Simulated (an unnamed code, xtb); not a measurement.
One start, two levels: [H9Si4]+ (intended: bonds 9 H–Si, 3 Si–Si), torsions set: Si1-Si2-Si3-Si4 = 90 deg, Si2-Si3-Si4-H11 = 60 deg.

```xyz
13

Si    -1.4082     1.9499    -1.6501
Si    -1.2282    -0.2299    -0.7811
Si     0.9055    -1.0651    -0.1142
Si     1.4290    -0.6318     2.1319
H     -0.3409     2.6108    -2.4117
H     -2.4180     3.0265    -1.6218
H     -2.2431    -0.1233     0.2917
H     -1.9294    -0.9365    -1.8737
H      0.8253    -2.4721    -0.5411
H      1.7728    -0.4455    -1.1334
H      0.4142    -1.2671     2.9673
H      2.7461    -1.2271     2.3861
H      1.4752     0.8110     2.3504
```
Charge +1, spin multiplicity 1.

With GFN2-xTB in xtb the first stationary point (minimum) lies 1.65 kcal/mol below the start; the intended bonds are there; point group C1.

Task: What does PBE0/def2-TZVP, restricted as run in the unnamed code give from the same start?

Result: A different structure: the first stationary point (minimum) lies 25.9 kcal/mol below the start; it rearranges (formed Si1–H10); point group C1.
Bonds (Å): Si1–Si2 2.316, Si1–H5 1.477, Si1–H6 1.478, Si1–H10 1.675, Si2–Si3 2.334, Si2–H7 1.475, Si2–H8 1.475, Si3–Si4 2.362, Si3–H9 1.484, Si3–H10 1.682, Si4–H11 1.480, Si4–H12 1.479, Si4–H13 1.480; angles (°): Si2–Si1–H5 121.2, Si2–Si1–H6 120.1, Si2–Si1–H10 92.6, H5–Si1–H6 116.8, H5–Si1–H10 96.7, H6–Si1–H10 94.5, Si1–Si2–Si3 70.0, Si1–Si2–H7 113.8, Si1–Si2–H8 114.9, Si3–Si2–H7 115.2, Si3–Si2–H8 114.7, H7–Si2–H8 118.8, Si2–Si3–Si4 125.9, Si2–Si3–H9 111.5 (the first ones only). PBE0: Another start of this set ends 2.43 kcal/mol lower at this level (bonds 10 H–Si, 3 Si–Si; C1). Bonds are judged by distance (1.2 times the sum of covalent radii, 1.32 for bridging hydrogen, 1.5 where pieces are held stiffly; atoms across a flat four-ring of two O, N, S or halogen bridges, and doubly bridged s-block atoms, are not joined).
